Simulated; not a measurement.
An input meant for `Brc1cccc2cc3ccccc3cc12` (charge 0, singlet).

```yaml
crystal:
  periodic: [false, false, false]
  atoms:
    - {symbol: Br, position_ang: [-2.746702, 3.092710, -0.256791]}
    - {symbol: C, position_ang: [-2.557822, 1.214499, -0.178834]}
    - {symbol: C, position_ang: [-3.689922, 0.445650, -0.210998]}
    - {symbol: C, position_ang: [-3.592698, -0.970062, -0.154767]}
    - {symbol: C, position_ang: [-2.372010, -1.579020, -0.068313]}
    - {symbol: C, position_ang: [-1.173098, -0.807869, -0.032735]}
    - {symbol: C, position_ang: [0.081865, -1.418168, 0.055426]}
    - {symbol: C, position_ang: [1.264748, -0.675333, 0.091139]}
    - {symbol: C, position_ang: [2.549794, -1.289268, 0.180800]}
    - {symbol: C, position_ang: [3.687708, -0.529649, 0.213477]}
    - {symbol: C, position_ang: [3.609366, 0.890326, 0.158587]}
    - {symbol: C, position_ang: [2.394877, 1.515472, 0.072260]}
    - {symbol: C, position_ang: [-0.067878, 1.675413, -0.002760]}
    - {symbol: C, position_ang: [-0.067878, 1.375413, -0.052760]}
    - {symbol: C, position_ang: [-1.250517, 0.632829, -0.088634]}
    - {symbol: H, position_ang: [-4.667493, 0.924691, -0.280129]}
    - {symbol: H, position_ang: [-4.508534, -1.564549, -0.181830]}
    - {symbol: H, position_ang: [-2.293391, -2.667914, -0.025064]}
    - {symbol: H, position_ang: [0.135448, -2.509542, 0.097373]}
    - {symbol: H, position_ang: [2.607127, -2.379994, 0.222981]}
    - {symbol: H, position_ang: [4.665909, -1.011436, 0.282229]}
    - {symbol: H, position_ang: [4.528358, 1.480528, 0.185819]}
    - {symbol: H, position_ang: [2.331415, 2.605751, 0.029986]}
    - {symbol: H, position_ang: [-0.121391, 2.464922, -0.094700]}
basis:
  gaussian: {orbitals: "6-31G*", final_grid: {core_spheres: 8, valence_spheres: 7, degree: 23}}
hamiltonian: {xc: {name: BHLYP}, dispersion: d3bj}
accuracy: high
scf: {omitted_lower_state_checks: [starts]}
output: {forces: true}
```

```sh
$ dft run in.yaml --threads 4 --pin off --events-out ev --progress --plain --max-ram 6963MiB
```

Output, abridged:

```
Functional definition: BHLYP
6035 factors; integrals over basis functions are off by at most 1.4e-7 eV
mean field evaluation 1: about -84225.5916 eV, gradient 7.9e1 eV
mean field evaluation 2: about -84211.1703 eV, gradient 1.0e2 eV
mean field evaluation 4: about -84238.2660 eV, gradient 3.0e1 eV
mean field evaluation 8: about -84240.8006 eV, gradient 2.0e0 eV
mean field evaluation 16: about -84242.5080 eV, gradient 8.0e-2 eV
mean field evaluation 32: about -84242.5106 eV, gradient 2.3e-3 eV
mean field evaluation 64: about -84242.5106 eV, gradient 1.5e-7 eV
mean field -84242.51063128 eV, -3095.8551640751 hartree, gradient 4.8e-8 eV, S^2 0.000000; 0 other end points of the search recorded, 0 dependent functions left out
reference -84242.51068668 eV, -3095.8551661107 hartree; 64, 64 occupied and 199, 199 virtual orbitals, 6035 factors
Total energy: -84243.78812424 eV, -3095.9021110755 hartree
Atom 0 at    -2.746702     3.092710    -0.256791 Å, force    -0.168023     0.673068    -0.061825 eV/Å
Atom 1 at    -2.557822     1.214499    -0.178834 Å, force     2.614113    -0.150013     0.154175 eV/Å
Atom 2 at    -3.689922     0.445650    -0.210998 Å, force    -0.319993    -0.417497     0.136129 eV/Å
Atom 3 at    -3.592698    -0.970062    -0.154767 Å, force    -0.124769     0.432863    -0.032409 eV/Å
Atom 4 at    -2.372010    -1.579020    -0.068313 Å, force     0.055721    -0.120881     0.265424 eV/Å
Atom 5 at    -1.173098    -0.807869    -0.032735 Å, force    -0.576693     0.487138     0.077779 eV/Å
Atom 6 at     0.081865    -1.418168     0.055426 Å, force     2.408479    -0.173518     0.339441 eV/Å
Atom 7 at     1.264748    -0.675333     0.091139 Å, force    -1.670601    -0.571450    -0.718350 eV/Å
Atom 8 at     2.549794    -1.289268     0.180800 Å, force     0.210578     0.137702     0.057272 eV/Å
Atom 9 at     3.687708    -0.529649     0.213477 Å, force    -0.590529    -1.594028     0.063639 eV/Å
Atom 10 at     3.609366     0.890326     0.158587 Å, force    -1.935915     2.648905    -0.208535 eV/Å
Atom 11 at     2.394877     1.515472     0.072260 Å, force     0.310265    -2.201738     0.463329 eV/Å
Atom 12 at    -0.067878     1.675413    -0.002760 Å, force    14.825065  3029.206403   505.960237 eV/Å
Atom 13 at    -0.067878     1.375413    -0.052760 Å, force    -2.008845 -3049.476800  -502.477907 eV/Å
Atom 14 at    -1.250517     0.632829    -0.088634 Å, force   -11.103187   -12.996645    -2.020212 eV/Å
Atom 15 at    -4.667493     0.924691    -0.280129 Å, force     0.550775    -0.206603    -0.002197 eV/Å
Atom 16 at    -4.508534    -1.564549    -0.181830 Å, force     0.447763     0.321423    -0.012099 eV/Å
Atom 17 at    -2.293391    -2.667914    -0.025064 Å, force    -0.070166     0.585586    -0.016711 eV/Å
Atom 18 at     0.135448    -2.509542     0.097373 Å, force    -0.306018     0.031842     0.064562 eV/Å
Atom 19 at     2.607127    -2.379994     0.222981 Å, force     0.179615     0.227970    -0.017937 eV/Å
Atom 20 at     4.665909    -1.011436     0.282229 Å, force    -0.423152     0.200666    -0.031040 eV/Å
Atom 21 at     4.528358     1.480528     0.185819 Å, force    -0.148786    -0.297562    -0.037033 eV/Å
Atom 22 at     2.331415     2.605751     0.029986 Å, force    -0.178051     0.634040    -0.268186 eV/Å
Atom 23 at    -0.121391     2.464922    -0.094700 Å, force    -1.977643    32.619129    -1.677544 eV/Å
Dipole moment:    -0.850890     0.173743    -0.001685 e Å
Checks for a lower state left out: starts
```

Problem. Something in this input is off. What?

Solution. One atom was put on top of another. The run converged. The result belongs to that input, not to the species as meant.

The calculation behind this (24 atoms in its input) needed 88 s (wall time) on 4 threads of Arm Neoverse V1. The host was shared, and the program was a development build.
